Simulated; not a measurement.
The same group exchange along the group O, S, Se.

Isolated molecules relaxed with PBE0-D4/def2-TZVP; ΔE leaves out vibrations. CBS: MP2 limit from def2 TZ/QZ plus the TZ coupled-cluster correction, frozen cores. DFT in def2-TZVPP. B3LYP here is the variant with VWN-RPA as its local correlation; programs differ in this. For Ga, Ge, Se outer-core shells are correlated without core-valence functions, which leaves a few kJ/mol of doubt a bond. Scalar relativity is left out up to krypton. Each species was taken in one conformer, which may not be the lowest.

```csv
reaction,CCSD(T)/CBS(def2) (eV)
`[CH3][GeH]([OH])[F]` + `[Cl][GaH][Cl]` → `[OH][Ga]([Cl])[Cl]` + `[CH3][GeH2][F]`,-0.01
`[CH3][GeH]([F])[SH]` + `[Cl][GaH][Cl]` → `[SH][Ga]([Cl])[Cl]` + `[CH3][GeH2][F]`,?
`[CH3][GeH]([F])[SeH]` + `[Cl][GaH][Cl]` → `[Cl][Ga]([Cl])[SeH]` + `[CH3][GeH2][F]`,-0.36
```

Fill in the missing values. (Estimate.)

The calculation gave: `[CH3][GeH]([F])[SH]` + `[Cl][GaH][Cl]` → `[SH][Ga]([Cl])[Cl]` + `[CH3][GeH2][F]`: -0.31 eV.

Largest T1 diagnostic: 0.012, for `[OH][Ga]([Cl])[Cl]`.

Wall times of runs on species here (4 to 9 atoms): PBE0-D4/def2-TZVPP single point (8 runs), 1.6 to 6 s each; CCSD(T)/def2-TZVPP single point (8 runs), 15 s to 4 min each. They ran on 2 to 4 threads of various Arm Neoverse and Intel Xeon processors (where recorded). Some hosts were shared, and the program was a development build.
